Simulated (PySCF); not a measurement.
Compound: Ge(tBu)Cl3, C₄H₉Cl₃Ge.
Bonds: Ge1–C2, Ge1–Cl15, Ge1–Cl16, Ge1–Cl17, C2–C3, C2–C4, C2–C5. Hydrogens: H6, H7, H8 on C3; H9, H10, H11 on C4; H12, H13, H14 on C5.

The closed-shell ground state was solved at several levels (PySCF, density fitting, gas phase). Isolated species at its PBE0-D3(BJ)/def2-SVP geometry, gas phase. Relativistic effects, spin–orbit coupling among them, are left out although an element past zinc is present.

| level | basis functions | total energy (Eh) | HOMO (eV) | LUMO (eV) | gap (eV) | dipole (D) |
| --- | --- | --- | --- | --- | --- | --- |
| PBE0/pcSseg-1 (pcSseg-2 on Ge) | 248 | -3614.6637 | -8.52 | -1.13 | 7.39 | 3.46 |
| B3LYP/pcSseg-1 (pcSseg-2 on Ge) | 248 | -3615.6720 | -8.30 | -1.41 | 6.89 | 3.43 |
| PBE/pcSseg-1 (pcSseg-2 on Ge) | 248 | -3614.4832 | -7.30 | -2.09 | 5.21 | 3.39 |

Problem. Estimate the row for B3LYP/def2-SVPD, a basis of 271 functions; the other rows only guide the guess.

Solution. Total energy -3614.9083 Eh, HOMO -8.35 eV, LUMO -1.62 eV, gap 6.73 eV, dipole 3.42 D.

Problem. Over all these levels, which gives the widest orbital gap and which the narrowest?

Solution. PBE0/pcSseg-1 (pcSseg-2 on Ge) (global hybrid, 25 % exact exchange) has the widest, 7.39 eV, and PBE/pcSseg-1 (pcSseg-2 on Ge) (GGA) the narrowest, 5.21 eV. The two share the basis. From the narrowest to the widest the HOMO moves by -1.22 eV and the LUMO by +0.96 eV.

Problem. In the pcSseg-1 (pcSseg-2 on Ge) basis, how does the gap go with the fixed share of exact exchange?

Solution. PBE (0 %) 5.21 eV; B3LYP (20 %) 6.89 eV; PBE0 (25 %) 7.39 eV. Each rise in the share widens the gap here.

Problem. How far do the dipole and the HOMO energy spread over the levels?

Solution. The dipole runs from 3.39 to 3.46 D (mean 3.43 D) and the HOMO from -8.52 to -7.30 eV.

Wall times with 17 atoms in the input: B3LYP/pcSseg-1 Ge:pcSseg-2 NMR shielding, 45 s; PBE/pcSseg-1 Ge:pcSseg-2 NMR shielding, 53 s; PBE0/pcSseg-1 Ge:pcSseg-2 NMR shielding, 66 s; TDDFT B3LYP/def2-SVPD, 76 s. They ran on 2 threads of AMD EPYC 7R43. The times give a sense of scale, and aren't a controlled comparison. The hosts were shared with other jobs, which can slow a run.
